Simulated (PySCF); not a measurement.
Al(H)3(HNMe2) (C2H10AlN), SMILES CNC.[AlH3] (of its parts, which are bonded in the computed structure), neutral, multiplicity 1.

Geometry: PBE0-D3(BJ)/def2-SVP. The structure was generated by enumeration; whether it is a known compound was not checked.

Computed with IEF-PCM-ωB97X/def2-SVP run with PySCF.

The values are the electrostatic part of the solvation free energy, E(continuum) − E(gas) at the gas-phase geometry, in a cavity of scaled van der Waals radii (PySCF's table); cavitation and dispersion terms are not included. A continuum can't describe solvent molecules that bind to the metal. In vacuum the orbital gap is 12.29 eV. The dipole moment in vacuum is 5.53 D.

| solvent | ε | ΔG(elec) (kcal/mol) | dipole (D) | gap (eV) |
|---|---|---|---|---|
| water | 78.36 | -10.6 | 6.68 | 12.92 |
| 1-octanol | 9.86 | -9.2 | 6.52 | 12.86 |
| tetrahydrofuran | 7.43 | ___ | ___ | ___ |

Task: Some entries are withheld; supply them. (Estimate from the structure and the level; the computed values follow.)

Result: 
- tetrahydrofuran, ΔG(elec) (kcal/mol): -8.7
- tetrahydrofuran, dipole (D): 6.46
- tetrahydrofuran, gap (eV): 12.84
